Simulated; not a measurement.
Values are calculated unless marked as measured or tabulated.
The tennessine ion Ts3+, configuration [Rn] 5f14 6d10 7s2 7p2 (not the ground configuration).

Code: a radial shooting solver on a logarithmic mesh with Libxc functionals. Model: scalar-relativistic Kohn-Sham, LDA (Slater exchange, Perdew-Wang correlation), spin-polarised, spherical densities, finite nucleus; open shells are filled with parallel spins first (spin-orbit coupling, left out, can overturn this in heavy ions); Fermi nuclear charge, rms radius 6.13 fm (estimated from 0.836 A^(1/3) + 0.57 fm).

Energy parts (eV):
part                       energy
total                 -1438433.21
kinetic                1986903.22
electron-nucleus      -3905018.89
Hartree                 499212.86
exchange-correlation    -19530.41

Orbitals (lengths in bohr, moments of r in powers of bohr; r(90%) holds 90 % of the orbital's charge):
1s up: occ. 1; eigenvalue (eV) -217145.4; r(90%) 0.0173; <r> 0.008973
1s down: occ. 1; eigenvalue (eV) -217145.4; r(90%) 0.0173; <r> 0.008973
2s up: occ. 1; eigenvalue (eV) -45268.01; r(90%) 0.0601; <r> 0.03776
2s down: occ. 1; eigenvalue (eV) -45267.99; r(90%) 0.0601; <r> 0.03776
2p up: occ. 3; eigenvalue (eV) -32844.29; r(90%) 0.0647; <r> 0.03921
2p down: occ. 3; eigenvalue (eV) -32844.26; r(90%) 0.0647; <r> 0.03921
3s up: occ. 1; eigenvalue (eV) -12296.75; r(90%) 0.147; <r> 0.09928
3s down: occ. 1; eigenvalue (eV) -12296.73; r(90%) 0.147; <r> 0.09928
3p up: occ. 3; eigenvalue (eV) -9004.158; r(90%) 0.166; <r> 0.1105
3p down: occ. 3; eigenvalue (eV) -9004.138; r(90%) 0.166; <r> 0.1105
3d up: occ. 5; eigenvalue (eV) -7190.302; r(90%) 0.159; <r> 0.1026
3d down: occ. 5; eigenvalue (eV) -7190.284; r(90%) 0.159; <r> 0.1026
4s up: occ. 1; eigenvalue (eV) -3623.141; r(90%) 0.303; <r> 0.2117
4s down: occ. 1; eigenvalue (eV) -3623.116; r(90%) 0.303; <r> 0.2117
4p up: occ. 3; eigenvalue (eV) -2559.997; r(90%) 0.348; <r> 0.2417
4p down: occ. 3; eigenvalue (eV) -2559.971; r(90%) 0.348; <r> 0.2417
4d up: occ. 5; eigenvalue (eV) -1871.953; r(90%) 0.367; <r> 0.2500
4d down: occ. 5; eigenvalue (eV) -1871.926; r(90%) 0.367; <r> 0.2500
4f up: occ. 7; eigenvalue (eV) -1257.303; r(90%) 0.358; <r> 0.2361
4f down: occ. 7; eigenvalue (eV) -1257.277; r(90%) 0.358; <r> 0.2361
5s up: occ. 1; eigenvalue (eV) -1013.221; r(90%) 0.582; <r> 0.4139
5s down: occ. 1; eigenvalue (eV) -1013.177; r(90%) 0.582; <r> 0.4139
5p up: occ. 3; eigenvalue (eV) -653.9184; r(90%) 0.686; <r> 0.4853
5p down: occ. 3; eigenvalue (eV) -653.8726; r(90%) 0.686; <r> 0.4853
5d up: occ. 5; eigenvalue (eV) -398.5036; r(90%) 0.781; <r> 0.5440
5d down: occ. 5; eigenvalue (eV) -398.4481; r(90%) 0.781; <r> 0.5440
6s up: occ. 1; eigenvalue (eV) -234.6006; r(90%) 1.15; <r> 0.8210
6s down: occ. 1; eigenvalue (eV) -234.4918; r(90%) 1.15; <r> 0.8210
5f up: occ. 7; eigenvalue (eV) -168.3465; r(90%) 0.931; <r> 0.6251
5f down: occ. 7; eigenvalue (eV) -168.2756; r(90%) 0.931; <r> 0.6251
6p up: occ. 3; eigenvalue (eV) -131.3325; r(90%) 1.45; <r> 1.023
6p down: occ. 3; eigenvalue (eV) -131.1985; r(90%) 1.44; <r> 1.022
6d up: occ. 5; eigenvalue (eV) -59.1468; r(90%) 1.95; <r> 1.338
6d down: occ. 5; eigenvalue (eV) -58.7826; r(90%) 1.93; <r> 1.331
7s up: occ. 1; eigenvalue (eV) -51.9216; r(90%) 2.56; <r> 1.815
7s down: occ. 1; eigenvalue (eV) -50.9782; r(90%) 2.54; <r> 1.801
7p up: occ. 2; eigenvalue (eV) -30.8570; r(90%) 3.46; <r> 2.440
7p down: occ. 0; eigenvalue (eV) -29.4777; r(90%) 3.48; <r> 2.443

The highest occupied level is 7p up at -30.857 eV. Spin moment in Bohr magnetons: 2.

Cost: the run behind this took 0.32 s of wall time on one thread (processor not recorded).
